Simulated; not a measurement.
A set of 12 reactions (ligand exchange), with CCSD(T)/CBS values in kJ/mol:

```csv
reaction,ΔE
`B[SiH2][SiH2]Cl` + `CS[SiH2]O` → `BO[SiH2]SC` + `[SiH3][SiH2]Cl`,-156.7
`CO[Si](O)([SiH3])Cl` + HCl → `CO[Si](O)(Cl)Cl` + SiH₄,-107.1
`CO[Si](O)([SiH3])Cl` + H₂S → `O[Si]([SiH3])(S)Cl` + CH₃OH,50.0
`N[Si](N)(Cl)Br` + H–F → `N[Si](F)(Cl)Br` + NH₃,-68.9
`C[S][GeH3]` + `OB(O)O` → `OB(O)[O][GeH3]` + CH₃SH,16.1
`C#CC[SiH3]` + `[OH][SnH2][OH]` → `[OH][SnH2][O][SiH3]` + `C#CC`,-109.6
`[SH][Ga]([SH])[SH]` + NH₃ → `[NH2][Ga]([SH])[SH]` + H₂S,51.9
`CN([SiH3])B[SiH3]` + `BN[SiH2]Cl` → `BN([SiH3])[SiH2]Cl` + `BN(C)[SiH3]`,-61.8
`N=C(S)N[SiH2]O` + H₂Se → `O[SiH2][SeH]` + `N=C(N)S`,-9.5
`[GeH3][NH][GeH3]` + `[SiH3][SiH2]S` → `[SiH3][SiH2][S][GeH3]` + `[NH2][GeH3]`,-44.7
`O[SiH2]CS` + `[SiH3]CS` → `O[SiH2]SC[SiH3]` + CH₃SH,-56.8
`[NH2][Al]([OH])[CH2][SiH3]` + CH₃NH₂ → `C[NH][Al]([NH2])[OH]` + `C[SiH3]`,-65.4
```

Program: an electronic-structure code. Geometries: PBE0-D4/def2-TZVP. ΔE: electronic, gas phase. CBS: MP2 limit from def2 TZ/QZ plus the TZ coupled-cluster correction, frozen cores. This one scheme is used for every species. DFT in def2-TZVPP. B3LYP here is the variant with VWN-RPA as its local correlation; programs differ in this. Elements past krypton have def2 core potentials. For Br, Ga, Ge, Se, Sn outer-core shells are correlated without core-valence functions, which leaves a few kJ/mol of doubt a bond. Scalar relativity is left out up to krypton. Each species was taken in one conformer, which may not be the lowest. Close contacts that the SMILES don't draw, and that count in the energies: Cl···B 2.28 Å in `B[SiH2][SiH2]Cl`.

**Question.** Give the mean, mean absolute and largest difference (level minus CCSD(T)/CBS, kJ/mol) for: r2SCAN-D4, ωB97X-V, ωB97M-V, PBE, PBE0, B3LYP, HF/def2-TZVPP, SCS-MP2/def2-TZVPP, CCSD/def2-TZVPP, CCSD(T)/def2-TZVPP, HF/def2-QZVPP, MP2/def2-QZVPP, MP2/CBS(def2), CCSD/CBS(def2). (Estimate.)

**Answer.** The calculation gave: 
| level | mean | mean absolute | largest |
| --- | --- | --- | --- |
| r2SCAN-D4 | 0.7 | 4.0 | 8.1 |
| ωB97X-V | -0.1 | 1.9 | -5.1 |
| ωB97M-V | -0.1 | 2.1 | -6.2 |
| PBE | 5.2 | 11.2 | 22.8 |
| PBE0 | 3.2 | 7.7 | 15.6 |
| B3LYP | -1.6 | 3.9 | -11.9 |
| HF/def2-TZVPP | -9.9 | 14.2 | -51.3 |
| SCS-MP2/def2-TZVPP | -2.8 | 5.3 | -11.2 |
| CCSD/def2-TZVPP | -0.6 | 4.1 | -8.9 |
| CCSD(T)/def2-TZVPP | 0.7 | 2.3 | -5.2 |
| HF/def2-QZVPP | -10.6 | 15.5 | -53.4 |
| MP2/def2-QZVPP | -1.7 | 2.6 | -9.3 |
| MP2/CBS(def2) | -1.8 | 3.6 | -9.5 |
| CCSD/CBS(def2) | -1.3 | 2.2 | -7.2 |

The largest T1 diagnostic in the set is 0.014, for `[OH][SnH2][OH]` (customary mark 0.02).

CCSD(T)/CBS is a level of theory with its own doubt, and the functionals carry their triple-zeta basis error, so these figures describe this set and don't rank the functionals.

Wall-clock times of runs on species here (2 to 15 atoms): PBE0-D4/def2-TZVPP single point (44 runs), 0.15 to 6 s each on 2 to 4 threads, plus one NVIDIA H100 GPU for 3 of the runs; B97M-V/def2-TZVPP single point (35 runs), 0.45 to 18 s each on 2 to 4 threads; MP2/def2-QZVPP single point (33 runs), 2.8 to 57 s each on 2 to 4 threads, plus one NVIDIA H100 GPU for 3 of the runs; PBE0-D4/def2-TZVP vibrational analysis (35 runs), 1.2 s to 3.8 min each on 2 to 4 threads. They ran on various AMD EPYC, Arm Neoverse and Intel Xeon processors (where recorded). Some hosts and some GPUs were shared with other jobs. The program was a development build.
